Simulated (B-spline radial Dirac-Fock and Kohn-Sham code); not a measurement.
# Kohn-Sham estimates against Dirac-Fock for the levels of Lr⁶³⁺

System: the Lr⁶³⁺ ion in the configuration [Kr] 4d4.

The density-functional columns are spherical, spin-unpolarised Dirac-Kohn-Sham results without Breit or QED terms: −ε is minus the orbital energy of the initial state and ΔSCF the difference of two total energies. The reference in the last column comes from Dirac-Fock (average of configuration) total-energy differences with a finite nucleus, the Breit interaction including its frequency dependence, and self-energy and vacuum-polarisation corrections. All numbers are from a radial atomic solver, in eV; a selection of levels is shown. The Kohn-Sham columns are given as differences from the reference. For the 1s level of heavy atoms much of the gap between ΔSCF and the reference is the Breit and QED part, -1108.0 eV here; for other levels the error of the functional can be larger.

```
level  LDA −ε − DF  LDA ΔSCF − DF  Dirac-Fock
   1s       +139.4        +1121.5    156768.6
   2s       -215.8           +9.0     33886.7
2p1/2       -115.5         +172.8     32903.6
2p3/2       -192.6          +22.6     26150.0
   3s       -152.7          -62.7     11596.5
3p1/2       -119.5          -22.9     11158.0
3p3/2       -121.5          -38.7      9495.9
3d3/2        -89.5           +6.8      8843.9
3d5/2        -94.2           -2.0      8533.0
   4s        -64.7          -17.9      5411.3
4p1/2        -40.8           +7.1      5202.6
4p3/2        -45.9           -3.1      4647.8
   4d        -37.6           +6.6      4298.0
```

Values without a named source are computed, but for edge energies of neutral atoms, which are taken from tables.
